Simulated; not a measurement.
An input meant for AgPH3Cl⁺, that is Ag(PH3)Cl with one electron fewer (charge 1, doublet).

```yaml
crystal:
  periodic: [false, false, false]
  atoms:
    - {symbol: Ag, position_ang: [-0.003046, 0.001753, -1.503897]}
    - {symbol: P, position_ang: [-0.001587, -0.000159, 0.808649]}
    - {symbol: H, position_ang: [-1.209318, -0.230129, 1.495784]}
    - {symbol: H, position_ang: [0.406877, 1.160939, 1.493227]}
    - {symbol: H, position_ang: [0.803536, -0.934095, 1.489245]}
    - {symbol: Cl, position_ang: [0.003528, 0.001690, -3.783019]}
basis:
  gaussian: {orbitals: def2-TZVP}
total_charge: 1
magnetization: {spin_polarized: true, initial_magnetization: 1}
hamiltonian: {xc: {name: wB97}}
charge: 1
output: {forces: true}
```

```sh
$ dft run in.yaml --threads 4 --pin off --events-out ev --progress --plain --max-ram 3916MiB
```

Task: Predict how the program answers.

Result: The input was rejected before any iteration. The input holds a key that doesn't belong there (the charge goes under total_charge).
```
Error: YAML parse error: error: line 15 column 1: unknown field `charge`, expected one of crystal, accuracy, basis, kpoints, hamiltonian, magnetization, projection, total_charge, correlation, batch, efield, external_charges, scf, relax, neb, saddle, md, ramp, phonons, dielectric, real_time, elastic, magnetic_configurations, gw, evaluate, workflow, output, checkpoint, execution
13 | magnetization: {spin_polarized: true, initial_magnetization: 1}
14 | hamiltonian: {xc: {name: wB97}}
15 | charge: 1
16 | output: {forces: true}
```

Timing: the run behind this (6 atoms in its input) lasted 0.05 s of wall time on 4 threads of Arm Neoverse V2. The host was shared, so the time is rough. The program was a development build.
